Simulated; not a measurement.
Pa, configuration [Hg] 5f2 6p5 6d2 7s2 (not the ground configuration). Calculated with a radial shooting solver on a logarithmic mesh with Libxc functionals: scalar-relativistic Kohn-Sham, LDA (Slater exchange, Perdew-Wang correlation), spin-polarised, spherical densities, finite nucleus; open shells are filled with parallel spins first (spin-orbit coupling, left out, can overturn this in heavy ions); Fermi nuclear charge, rms radius 5.6995 fm.

Radial electron density D(r) = 4 pi r^2 rho(r):

```
   r/bohr * D(r) (the largest magnitude, 178, reaches the edge; | marks zero)
0.0005508 |  *
0.0006463 |   *
0.0007585 |   *
0.0008901 |    *
 0.001045 |      *
 0.001226 |       *
 0.001438 |         *
 0.001688 |           *
 0.001981 |              *
 0.002325 |                 *
 0.002728 |                    *
 0.003201 |                       *
 0.003757 |                           *
 0.004409 |                               *
 0.005173 |                                  *
 0.006071 |                                     *
 0.007182 |                                       *
 0.008428 |                                       *
  0.00989 |                                       *
  0.01161 |                                      *
  0.01362 |                                    *
  0.01598 |                                   *
  0.01876 |                                   *
  0.02201 |                                     *
  0.02583 |                                         *
  0.03031 |                                              *
  0.03557 |                                                   *
  0.04174 |                                                      *
  0.04899 |                                                     *
  0.05749 |                                                *
  0.06746 |                                            *
  0.07917 |                                           *
   0.0929 |                                              *
    0.109 |                                                   *
   0.1279 |                                                   *
   0.1501 |                                             *
   0.1762 |                                    *
   0.2068 |                               *
   0.2426 |                                 *
   0.2847 |                                     *
   0.3341 |                                   *
   0.3921 |                           *
   0.4601 |                  *
     0.54 |             *
   0.6337 |           *
   0.7436 |          *
   0.8727 |        *
    1.024 |     *
    1.211 |   *
    1.422 |  *
    1.668 | *
    1.958 | *
    2.297 |*
    2.696 |*
    3.164 |*
    3.713 *
    4.357 *
    5.113 *
        6 *
    7.041 *
    8.263 *
    9.697 *
    11.38 *
```

D(r) has 4 maxima, at r = 0.00877, 0.0431, 0.120, 0.296 bohr, and minima at 0.0176, 0.0761, 0.212 bohr, inside which lie 1.84, 10.87, 30.04 electrons.

The calculation behind this took 0.26 s of wall time on one thread (processor not recorded).
